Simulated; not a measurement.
Species: CH4BrGe, charge 0, doublet. CH4BrGe (SMILES [CH3][GeH][Br], doublet).
B3LYP-D3(BJ)/def2-TZVP minimum from the program:
```
C
H 1 1.0877
H 1 1.0898 2 109.81
H 1 1.0907 2 109.57 3 -120.58
Ge 1 1.9768 2 109.96 4 -118.92
H 5 1.5584 1 111.50 2 175.67
Br 5 2.3500 6 105.40 1 115.90
```
Charge 0, spin multiplicity 2.

Total energies in cc-pVDZ, 19 correlated electrons, 29 frozen orbitals. UHF or UKS for unpaired electrons; spin-orbit terms are left out. Correlated methods leave the cores frozen (noble-gas shells, and filled d and f shells in the p block). No relativity. Spin-orbit terms, left out, reach several kcal/mol for Br and I, and more for heavier atoms.

| method | program | energy (Eh) | minus CCSDT(Q) (mEh) |
|---|---|---|---|
| HF | unnamed code | -4687.94065 | 389.85 |
| MP2 | unnamed code | -4688.27840 | 52.10 |
| CCSD | unnamed code | -4688.31913 | 11.37 |
| CCSD(T) | unnamed code | -4688.32875 | 1.74 |
| CCSDT(Q) | unnamed code | -4688.33050 | 0.00 |

Rough core times of the program's runs on a shared machine: CCSD(T) under 20 s, CCSDT(Q) 20 min.
